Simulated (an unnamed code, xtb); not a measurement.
Isomers of C5H8AlNO in order of energy

3 gas-phase structures of C5H8AlNO, from a drawn sample of its isomers (lower ones may exist). Each was relaxed with GFN2-xTB; where two conformers were screened, the lower at r2SCAN-D4/def2-SVP is listed:

A. a singlet given by its coordinates
B. `C#[C][Al]([NH]C)[O]C=C`, a singlet
C. `N#C[C@@H]1C=CC[O+]1[AlH3-]`, a singlet

A (Å):

```yaml
atoms:
  - { symbol: C, position_ang: [-2.3072, -0.3584, 2.0552] }
  - { symbol: C, position_ang: [1.4908, -0.5763, 0.7224] }
  - { symbol: C, position_ang: [2.0337, -0.5202, -0.5275] }
  - { symbol: C, position_ang: [1.9159, 0.8097, -1.0090] }
  - { symbol: C, position_ang: [1.3023, 1.5288, -0.0358] }
  - { symbol: Al, position_ang: [0.6640, -0.3997, 2.4915] }
  - { symbol: N, position_ang: [-1.0819, -0.6406, 2.7956] }
  - { symbol: O, position_ang: [1.0339, 0.7347, 1.0102] }
  - { symbol: H, position_ang: [-2.0485, 0.1198, 1.1111] }
  - { symbol: H, position_ang: [-2.9643, 0.3155, 2.6138] }
  - { symbol: H, position_ang: [-2.8648, -1.2734, 1.8323] }
  - { symbol: H, position_ang: [-1.3210, -1.0804, 3.6800] }
  - { symbol: H, position_ang: [1.5680, 0.0093, 3.6523] }
  - { symbol: H, position_ang: [2.4777, -1.3389, -1.0602] }
  - { symbol: H, position_ang: [2.2491, 1.1753, -1.9607] }
  - { symbol: H, position_ang: [1.0173, 2.5628, 0.0217] }
```

Close contacts (Å): C1–N7 1.46, C2–C3 1.36, C2–Al6 1.96, C2–O8 1.42, C3–C4 1.42, C4–C5 1.36, C5–O8 1.34, Al6–N7 1.79, Al6–O8 1.90, C1–H9 1.09, C1–H10 1.09, C1–H11 1.09, C3–H14 1.07, C4–H15 1.07, C5–H16 1.07, Al6–H13 1.53, N7–H12 1.02.

Q: Estimate their order in r2SCAN-D4/def2-SVP energy at these geometries, lowest first.

A: Calculated order at r2SCAN-D4/def2-SVP: B (0.0), A (11.8), C (47.0) kcal/mol.

Energies above the lowest of each column, in kcal/mol; the last columns are at B3LYP/def2-SVP geometries and were run for some of them only (a dash: not run or not comparable):

```json
{"structure": "B", "GFN2-xTB": "22.2", "HF/STO-3G": "15.8", "r2SCAN-D4/def2-SVP": "0.0", "B3LYP/def2-SVP": "0.0", "CCSD(T)/def2-SVP + ΔMP2/def2-TZVPP": "0.0"}
{"structure": "A", "GFN2-xTB": "0.0", "HF/STO-3G": "0.0", "r2SCAN-D4/def2-SVP": "11.8", "B3LYP/def2-SVP": "–", "CCSD(T)/def2-SVP + ΔMP2/def2-TZVPP": "–"}
{"structure": "C", "GFN2-xTB": "20.9", "HF/STO-3G": "29.2", "r2SCAN-D4/def2-SVP": "47.0", "B3LYP/def2-SVP": "45.6", "CCSD(T)/def2-SVP + ΔMP2/def2-TZVPP": "48.7"}
```

CCSD(T)/def2-SVP + ΔMP2/def2-TZVPP puts B lowest of those it was run on; GFN2-xTB picks A, HF/STO-3G picks A. Some further structures that were screened fall inside this span and aren't listed. Flexible structures stand in one conformer each, not always the lowest. Frequencies (GFN2-xTB) were run for B, C alone. The ΔMP2 step shifts differences by up to 11.7 kcal/mol, which makes them less sure. ΔMP2 is the change of the MP2 energy from the smaller to the larger basis.

Programs: unnamed code, xtb 6.7.1.

Wall time of the runs with 16 atoms in the input: unnamed code (12 runs), 0.22 to 84 s each. They ran on 4 threads of Arm Neoverse V1. The times give a sense of scale. The hosts were shared, and the unnamed code was a development build.
